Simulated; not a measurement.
BrFH3NOSi, SMILES `N[Si](O)(F)Br`. Charge 0, multiplicity 1.

Z-matrix (Å, degrees):
```
Si
O 1 1.621
F 1 1.587 2 112.4
N 1 1.691 2 111.5 3 118.2
Br 1 2.203 2 104.7 3 -115.2
H 2 0.960 1 116.3 3 -71.3
H 4 1.007 1 119.8 2 58.2
H 4 1.008 1 119.2 2 -158.6
```

**Question.** List the harmonic frequencies (cm⁻¹, unscaled) at PBE0-D4/def2-TZVP. (An estimate is asked.)

**Answer.** Computed: 164, 184, 219, 268, 271, 329, 384, 443, 484, 795, 825, 878, 948, 1004, 1582, 3605, 3698, 3902.

**Question.** Is this a minimum?

**Answer.** Yes, all 18 modes are real.

**Question.** Give the ideal-gas thermochemistry at 298.15 K and 1 bar (rigid rotor, harmonic oscillator; point group C1, symmetry number 1).

**Answer.** Zero-point energy 119.5 kJ/mol; H(298) − E = 140.4 kJ/mol; entropy 350.0 J/(mol·K), of which translation 172.2, rotation 117.0, vibration 60.8; G(298) − E = 36.0 kJ/mol.

Wall times of runs on this molecule (8 atoms): PBE0-D4/def2-TZVP relaxation, 35 s; PBE0-D4/def2-TZVP vibrational analysis, 2.3 min. They ran on 4 threads of Arm Neoverse V1. The hosts were shared, and the program was a development build.
